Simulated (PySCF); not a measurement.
Job file and geometry (Å, from PBE0-D3(BJ)/def2-SVP) of an NMR shielding run on Ti(CH2SiMe3)Cl3 (SMILES C[Si](C)(C)[CH2][Ti]([Cl])([Cl])[Cl]), GIAO PBE0/pcSseg-1 Ti:pcSseg-2 NMR shielding, non-relativistic, gas phase in PySCF; density fitting, a coarse starting grid and PySCF grid level 2 are the driver's defaults:

```
$ OMP_NUM_THREADS=2 python probes_run.py task.json out

{"job": {"kind": "nmr", "xc": "PBE0", "basis": {"default": "pcSseg-1", "Ti": "pcSseg-2"}}, "charge": 0, "multiplicity": 1}
Ti    -1.239742    -1.091301    -2.144394
C     -0.567695    -1.286124    -0.295675
Si     0.276805     0.216957     0.517285
C     -0.496185     1.834941    -0.046270
C      0.032293     0.026523     2.373044
C      2.099187     0.164248     0.073977
H     -1.485550    -1.578715     0.251241
H      0.118786    -2.152961    -0.330491
H     -0.346881     2.006349    -1.123261
H     -0.033642     2.674059     0.497928
H     -1.578791     1.856059     0.151969
H     -1.039398     0.039397     2.627794
H      0.457069    -0.921964     2.736491
H      0.518336     0.851006     2.919184
H      2.592549    -0.714782     0.517155
H      2.235460     0.123230    -1.017328
H      2.613237     1.064904     0.445351
Cl     0.352924    -0.057496    -3.221571
Cl    -3.071729     0.063343    -1.920352
Cl    -1.574611    -3.103544    -2.912727
```

**Question.** What does the program print?

**Answer.** 
```
coarse grid: 80728 points
cycle   1  E = -2677.5868720219  dE =  4.814e-01  |g| = 9.930e-01  |ddm| = 4.115e+00
cycle   2  E = -2665.1138438135  dE =  1.247e+01  |g| = 8.788e+00  |ddm| = 3.132e+00
cycle   3  E = -2677.6448941120  dE = -1.253e+01  |g| = 9.351e-01  |ddm| = 2.727e+00
cycle   4  E = -2677.8168620654  dE = -1.720e-01  |g| = 1.343e-01  |ddm| = 6.090e-01
cycle   5  E = -2677.8207336060  dE = -3.872e-03  |g| = 5.406e-02  |ddm| = 1.433e-01
cycle   6  E = -2677.8212707964  dE = -5.372e-04  |g| = 1.984e-02  |ddm| = 4.348e-02
cycle   7  E = -2677.8213550254  dE = -8.423e-05  |g| = 2.052e-03  |ddm| = 1.641e-02
cycle   8  E = -2677.8213559344  dE = -9.090e-07  |g| = 1.472e-03  |ddm| = 3.107e-03
final grid: 164344 points
cycle   9  E = -2677.8214044280  dE =  2.920e-06  |g| = 4.046e-03  |ddm| = 4.767e-03
cycle  10  E = -2677.8213685220  dE =  3.591e-05  |g| = 1.361e-02  |ddm| = 1.079e-02
cycle  11  E = -2677.8214077870  dE = -3.927e-05  |g| = 1.098e-03  |ddm| = 8.142e-03
cycle  12  E = -2677.8214080757  dE = -2.887e-07  |g| = 8.083e-05  |ddm| = 8.884e-04
cycle  13  E = -2677.8214080774  dE = -1.787e-09  |g| = 2.105e-05  |ddm| = 1.048e-04
cycle  14  E = -2677.8214080776  dE = -1.373e-10  |g| = 1.071e-05  |ddm| = 3.028e-05
converged SCF energy = -2677.8214080776

GIAO shielding tensors (ppm)
atom      isotropic    diamagn.    paramagn.     s11        s22        s33       span
  0 Ti   -1419.165    1608.541   -3027.706  -1755.868  -1707.476   -794.151    961.717
  1 C       42.355     264.519    -222.164    -81.444     31.562    176.947    258.391
  2 Si     344.872     882.223    -537.350    334.159    345.733    354.725     20.566
  3 C      181.568     257.035     -75.467    178.339    182.047    184.319      5.980
  4 C      183.062     255.482     -72.419    177.958    182.683    188.547     10.589
  5 C      187.170     256.011     -68.841    179.124    184.965    197.421     18.297
  6 H       26.776      33.330      -6.554     16.554     28.943     34.830     18.275
  7 H       26.640      33.158      -6.518     16.588     27.778     35.554     18.966
  8 H       30.304      32.884      -2.580     24.274     29.226     37.412     13.138
  9 H       31.114      31.281      -0.167     27.526     28.750     37.067      9.541
 10 H       30.472      32.561      -2.088     25.923     27.880     37.614     11.690
 11 H       31.221      31.542      -0.321     27.007     28.996     37.659     10.652
 12 H       31.467      31.090       0.378     27.391     28.941     38.071     10.680
 13 H       31.239      30.433       0.806     27.239     28.674     37.804     10.565
 14 H       31.311      31.432      -0.121     27.071     28.434     38.428     11.357
 15 H       30.010      32.462      -2.452     24.903     27.618     37.509     12.606
 16 H       31.219      30.952       0.266     27.186     29.009     37.461     10.274
 17 Cl     191.796    1150.895    -959.098   -232.674   -181.164    989.227   1221.901
 18 Cl     182.796    1150.488    -967.692   -236.953   -209.119    994.460   1231.413
 19 Cl     198.928    1148.902    -949.973   -240.512   -151.011    988.309   1228.821
```

Size and cost of the density-fitted run: 292 basis functions; peak memory 2.4 GiB.

Time and hardware: the PBE0/pcSseg-1 Ti:pcSseg-2 NMR shielding run behind this (20 atoms in its input) took 63 s (wall time) on 2 threads of Intel Xeon 6975P-C. The host was shared with other jobs, which can slow a run.
